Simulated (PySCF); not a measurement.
Ga(H)2(Cl)(SH2) (ClGaH₄S), SMILES S.[Cl][GaH2] (of its parts, which are bonded in the computed structure), neutral, multiplicity 1. Atoms are numbered in the order given.

```xyz
7

Ga     0.8769     0.0391    -0.1121
H      1.6012    -1.2736     0.3603
H      1.3924     1.5253    -0.0770
Cl    -0.6890    -0.3220    -1.6502
S     -0.9599     0.1820     1.8078
H     -1.3336     1.4495     1.4738
H     -1.7738    -0.3515     0.8464
```
Charge 0, spin multiplicity 1.

The structure is a stationary point at PBE-D3(BJ)/def2-SVP.

The numbers are results of CAM-B3LYP/def2-TZVPD in PySCF, not measurements.

Mulliken values depend strongly on the basis, most of all with diffuse functions as here. Atomic charges (e):

```csv
atom,Mulliken,meta-Löwdin,IAO
Ga1,0.59,0.29,0.44
H2,-0.14,-0.08,-0.14
H3,-0.15,-0.08,-0.14
Cl4,-0.39,-0.40,-0.41
S5,-0.37,-0.01,-0.01
H6,0.23,0.13,0.12
H7,0.24,0.15,0.14
```
